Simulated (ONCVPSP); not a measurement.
## Configuration tests for Hf (ONCV)

ONCVPSP 4.0.1 input, shortened (lines: element, Z, core and valence counts, functional; n l f; lmax; l rc ep ncon nbas qcut; lloc lpopt rc5 dvloc0; l nproj debl; icmod fcfact rcfact), PBE, scalar-relativistic:

```
  Hf 72.00   10    4        4      upf
    1    0    2.00
    2    0    2.00
    2    1    6.00
    3    0    2.00
    3    1    6.00
    3    2   10.00
    4    0    2.00
    4    1    6.00
    4    2   10.00
    4    3   14.00
    5    0    2.00
    5    1    6.00
    5    2    2.00
    6    0    2.00
    2
    0    2.20    0.00    5    8    6.50
    1    1.65    0.00    4    7    7.20
    2    1.75    0.00    4    7    4.90
    4    5    1.50    1.00
    0    2    2.70
    1    2    0.60
    2    3    3.70
    0    0.00    0.00
```

In the p channel the program set the typed energies aside and used -1.307, 0.250 Ha.

Energies are relative to the spin-unpolarised reference configuration 5s2 5p6 5d2 6s2; without spin polarisation the order of configurations can differ from experiment. Not all tests gave a result: 1 of 4 tests not solved or not reliable.

```csv
valence configuration,charge,ΔE all-electron (eV),error AE − PS (meV)
5s2 5p6 5d2 6s1,+1,7.977,-0.2
5s2 5p6 5d2 6s0,+2,22.157,+15
5s2 5p6 5d2 6s1.5,+0.5,3.254,-0.8
```

Levels in the configuration 5s2 5p6 5d2 6s1:

| level | all-electron (eV) | pseudo (eV) |
| --- | --- | --- |
| 5s | -73.944 | -73.973 |
| 5p | -42.514 | -42.528 |
| 5d | -9.207 | -9.204 |
| 6s | -10.975 | -10.968 |

Cost: the ONCVPSP run behind this needed 3.8 s on one thread (processor not recorded). Launch command: `oncvpsp.x < Hf.dat > Hf.out`.
